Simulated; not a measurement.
Constitutional and geometric isomers with formula H6N2Si2. Gas-phase values, no solvent. One relaxed conformer stands for each flexible species; it need not be the lowest. Strings in code marks are SMILES.

Quantity: electronic energy of isomers of H6N2Si2 relative to `N/[SiH]=N/[SiH3]`, in eV. The restricted reference of `[H]/N=[SiH]/[SiH2]N` is unstable towards unrestricted orbitals.

A: `[H]/N=[Si](/N)[SiH3]`
B: `N[SiH2]N=[SiH2]`
C: `[H]/N=[SiH]/[SiH2]N`

Problem. Order them by electronic energy of isomers of H6N2Si2 relative to `N/[SiH]=N/[SiH3]` (lowest first) at the level frozen-core CCSD(T)/cc-pVTZ // PBE-D3(BJ)/def2-TZVP.

Solution. B (0.380 eV), A (0.83 eV), C (1.21 eV)
